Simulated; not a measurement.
Values are calculated unless marked as measured or tabulated.
W II, 73 electrons, occupied as [Xe] 4f14 5d4 6d1 (not the ground configuration).

Level of theory: Dirac Kohn-Sham, HCTH/407, spin-unpolarised, spherical densities, point nucleus; open shells fill j = l - 1/2 first (a radial shooting solver on a logarithmic mesh with Libxc functionals).

Energy parts (hartree):
| part | energy |
|---|---|
| total | -16174.7203 |
| kinetic | 18224.7949 |
| electron-nucleus | -40374.8320 |
| Hartree | 6309.9814 |
| exchange-correlation | -334.6646 |

Orbitals (lengths in bohr, moments of r in powers of bohr; r(max) is where P^2 peaks):
orbital  occ.  eigenvalue (hartree)      <r>   r(max)      <r^2>
1s1/2       2             -2550.183  0.01835  0.01146  0.0004632
2s1/2       2             -440.5646  0.07694  0.06587   0.007061
2p1/2       2             -421.4241  0.06365  0.04896   0.005041
2p3/2       4             -371.7118  0.07160  0.05579   0.006240
3s1/2       2             -101.8344   0.2005   0.1855    0.04611
3p1/2       2             -93.29985   0.1905   0.1737    0.04229
3p3/2       4             -82.54032   0.2052   0.1877    0.04887
3d3/2       4             -68.16590   0.1795   0.1469    0.03785
3d5/2       6             -65.82147   0.1840   0.1508    0.03966
4s1/2       2             -21.35185   0.4492   0.4209     0.2280
4p1/2       2             -17.80785   0.4542   0.4206     0.2350
4p3/2       4             -15.30931   0.4874   0.4502     0.2704
4d3/2       4              -9.48366   0.5039   0.4466     0.2944
4d5/2       6              -9.02215   0.5153   0.4560     0.3078
5s1/2       2              -3.32175    1.067   0.9626      1.280
5p1/2       2              -2.27058    1.174    1.033      1.562
5p3/2       4              -1.90730    1.277    1.117      1.848
4f5/2       6              -1.71411   0.5996   0.4250     0.4509
4f7/2       8              -1.63088   0.6091   0.4300     0.4661
5d3/2       4              -0.57511    1.854    1.445      4.069
5d5/2       0              -0.54431    1.918    1.488      4.358
6s1/2       0              -0.54042    2.886    2.511      9.390
6p1/2       0              -0.35325    3.569    3.090      14.41
6p3/2       0              -0.32071    3.859    3.362      16.81
6d3/2       1              -0.14359    6.490    5.679      47.69
6d5/2       0              -0.14108    6.608    5.788      49.42
5f5/2       0              -0.07982    8.649    8.246      83.33
5f7/2       0              -0.07980    8.653    8.254      83.40

The highest occupied level is 6d3/2 at -3.907 eV. The configuration is held as typed, so some empty levels lie below it. Summed over all electrons, <r^2> = 89.31 bohr^2, which gives a Langevin (diamagnetic) susceptibility term of -70.7 x 10^-6 cm^3/mol.

Run time: the calculation behind this took 0.33 s on one thread of Arm Neoverse N1. The host was shared, so the time is rough.
